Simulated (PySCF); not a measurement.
**Broadened absorption spectrum of (EtZn-mu-OMe)2**

Compound: (EtZn-mu-OMe)2, C6H16O2Zn2 (singlet state).
Geometry (PBE0-D3(BJ)/def2-SVP, Å), atoms numbered from 1 in this order:
```xyz
26
C6H16O2Zn2 angstrom
Zn    -1.3581   -0.2672    0.6823
C     -3.1965   -0.8155    1.0994
C     -4.0604   -1.1379   -0.1183
O      0.4752   -0.8658    0.9644
C      0.9615   -1.9312    1.7169
Zn     1.4250    0.5573    0.0288
C      3.2618    1.1023   -0.4016
C      3.8778    0.4064   -1.6138
O     -0.4096    1.1330   -0.2888
C     -0.8968    2.2881   -0.8944
H     -3.1516   -1.6877    1.7747
H     -3.6683   -0.0112    1.6913
H     -4.1658   -0.2713   -0.7920
H     -3.6384   -1.9571   -0.7237
H     -5.0834   -1.4477    0.1616
H      1.9480   -2.2686    1.3488
H      0.2829   -2.8032    1.6705
H      1.0840   -1.6690    2.7861
H      3.2666    2.1961   -0.5527
H      3.8888    0.9275    0.4906
H      3.3009    0.5893   -2.5354
H      4.9093    0.7477   -1.8139
H      3.9265   -0.6873   -1.4838
H     -1.8950    2.1211   -1.3396
H     -0.9950    3.1285   -0.1792
H     -0.2308    2.6292   -1.7083
```

Method used: TDDFT CAM-B3LYP/def2-SVPD, vertical, gas phase, core orbitals frozen in the response in PySCF.

Computed states:

| state | E (eV) | f |
| --- | --- | --- |
| S1 | 5.95 | 0.265 |
| S2 | 6.04 | 0.041 |
| S3 | 6.21 | 0.035 |
| S4 | 6.34 | 0.024 |
| S5 | 6.42 | 0.0009 |
| S6 | 6.57 | 0.0009 |
| S7 | 6.85 | 0.0010 |
| S8 | 6.95 | 0.0037 |
| S9 | 6.97 | 0.0004 |
| S10 | 7.12 | 0.110 |
| S11 | 7.17 | 0.043 |
| S12 | 7.20 | 0.0001 |
| S13 | 7.26 | 0.0040 |
| S14 | 7.39 | 0.0002 |
| S15 | 7.41 | 0.0042 |

Each state is given a Gaussian of 0.25 eV full width at half maximum, with ε(max) = 2.175×10⁸ f / Δν̃ (Δν̃ the width in cm⁻¹). The width is an assumption, not a result. The curve ends short of the highest state used, and states not computed would add to its high-energy end.

Task: What does the envelope look like, and where are its maxima?

Result: 
```csv
E (eV),ε (L mol⁻¹ cm⁻¹)
5.57,55
5.60,143
5.63,346
5.66,771
5.69,1589
5.71,2463
5.74,4450
5.77,7431
5.80,11474
5.83,16388
5.86,21664
5.89,26528
5.92,30122
5.95,31768
5.97,31627
6.00,29669
6.03,26112
6.06,21750
6.09,17388
6.12,13627
6.15,10754
6.18,8770
6.21,7487
6.23,6894
6.26,6215
6.29,5625
6.32,5014
6.35,4341
6.38,3616
6.41,2880
6.44,2186
6.46,1770
6.49,1240
6.52,833
6.55,543
6.58,350
6.61,230
6.64,161
6.67,129
6.70,126
6.72,141
6.75,191
6.78,288
6.81,457
```

Maxima: 208 nm (5.96 eV), ε about 32000, made up of S1 (89%) and S2 (10%) (ε in L mol⁻¹ cm⁻¹; maxima over ε = 5, shares over 10%). At its high-energy end, 6.81 eV, the curve is still rising (ε about 460, from S7, S8 and S10).

Task: On this curve, what absorbance would a 10⁻⁴ mol/L sample give at 222 nm over a 1 cm path?

Result: 222 nm is 5.585 eV, where ε is about 89 L mol⁻¹ cm⁻¹, so A = ε c l ≈ 0.0089 (Beer–Lambert, with the gas-phase spectrum and the assumed width).

Task: What would ε be at 5.96 eV, the highest of these maxima, with half the width (0.125 eV)?

Result: About 57800 L mol⁻¹ cm⁻¹ against 31800, a factor of about 1.8; a lone state at its own centre would give exactly 2.

On 2 threads of an AMD EPYC 9R45, no GPU, on a shared host, this took 2.7 min wall, 5.9 min CPU (grids of density and orbitals included) and 3.2 GiB of memory at its peak.
